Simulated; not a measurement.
Question: All-electron atom: Md49+ in [Kr] 4d10 4f6. Calculated with a radial shooting solver on a logarithmic mesh with Libxc functionals: Dirac Kohn-Sham, BLYP, spin-unpolarised, spherical densities, finite nucleus; open shells fill j = l - 1/2 first; Fermi nuclear charge, rms radius 5.89 fm (estimated from 0.836 A^(1/3) + 0.57 fm). Some entries of the table are withheld. Estimate them.

orbital,occ.,eigenvalue (eV),<r^2> (bohr^2)
1s1/2,2,-148017.9,0.0001990
2s1/2,2,-30470.76,0.002880
2p1/2,2,-29601.79,0.001933
2p3/2,4,-23438.34,0.003086
3s1/2,2,-9522.457,0.01858
3p1/2,2,(1),0.01647
3p3/2,4,(2),0.02230
3d3/2,4,-7017.655,0.01651
3d5/2,6,-6736.583,0.01802
4s1/2,2,-3987.317,0.07913
4p1/2,2,-3799.635,0.07710
4p3/2,4,-3354.432,0.09757
4d3/2,4,-3062.777,0.09155
4d5/2,6,-2979.547,0.09715
4f5/2,6,-2616.029,0.08005
4f7/2,0,-2590.591,0.08230
5s1/2,0,-2152.288,0.2532
5p1/2,0,-2063.898,(3)
5p3/2,0,-1891.161,(4)

Answer: 
(1) 3p1/2 eigenvalue (eV): -9118.069
(2) 3p3/2 eigenvalue (eV): -7648.317
(3) 5p1/2 <r^2> (bohr^2): 0.2566
(4) 5p3/2 <r^2> (bohr^2): 0.3082

The calculation behind this took 0.11 s of wall time on one thread (processor not recorded).
